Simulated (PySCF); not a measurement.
Acid–base and redox partners of c1ccncc1. Gas-phase values, no solvent. One relaxed conformer stands for each flexible species; it need not be the lowest. Strings in code marks are SMILES.

Computed with B3LYP-D3(BJ)/def2-TZVP // PBE0-D4/def2-TZVP (PySCF 2.14.0). All candidates: charge +1, multiplicity 1. B3LYP has the VWN-RPA correlation part, as in Gaussian. Excitations are Tamm–Dancoff values on a coarser integration grid. The basis has no diffuse functions, so Rydberg states are missing or too high.

The adiabatic ionisation energy (no zero-point term) comes out as 14.92 eV, the T1 excitation (TDA) comes out as 2.28 eV and the LUMO is -9.17 eV.

Question: Say which member has these values.
A) `C1=CN=C[CH+]C1` (not the most basic site)
B) `C1=CC[N+]C=C1` (not the most basic site)
C) `c1cc[nH+]cc1`
D) `C1=CN=CC[CH+]1` (not the most basic site)

Answer: D, `C1=CN=CC[CH+]1` (not the most basic site). The others give `c1cc[nH+]cc1`: 15.34 eV, 4.10 eV, -7.18 eV; `C1=CN=C[CH+]C1` (not the most basic site): 14.88 eV, 1.35 eV, -9.64 eV; `C1=CC[N+]C=C1` (not the most basic site): 14.86 eV, 1.76 eV, -9.42 eV
